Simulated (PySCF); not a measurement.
**Ionisation energy of Ds⁷⁶⁺ by level of theory**

Ds⁷⁶⁺ [Ar] 3d10 4s2 4p4 (3P) → Ds⁷⁷⁺ [Ar] 3d10 4s2 4p3 (4S), as a difference of total energies. Computed with PySCF 2.14 in an uncontracted even-tempered set (17 s from 14 bohr⁻², ratio 2.5; 14 p from 19 bohr⁻², ratio 2.5; 7 d from 33 bohr⁻², ratio 2.5; 4 f from 89 bohr⁻², ratio 2.7; 4 g from 130 bohr⁻², ratio 2.7), with scalar relativity by spin-free X2C-1e. Correlated levels: outer shells: [Ne] frozen; virtual orbitals above 40 to 60 times the deepest correlated orbital energy dropped. The calculations carry no spin-orbit coupling.

```tsv
method	ionisation energy (eV)
UHF	6399.7
LDA	6404.1
PBE	6403.6
PBE0	6403.1
r2SCAN	6402.3
PW91	6404.5
BHandHLYP	6402.6
MP2 (outer shells)	6401.4
SCS-MP2 (outer shells)	6401.4
```

Spin-orbit coupling is strong in these open shells (close to jj coupling). The scalar numbers leave it out and a first-order estimate fails, so it can dominate the gap to the real levels.

Breit and QED terms and the two-electron picture change are absent.

For comparison: 6190 ± 110 eV (theoretical estimate listed by NIST; NIST Atomic Spectra Database, ionization energies).
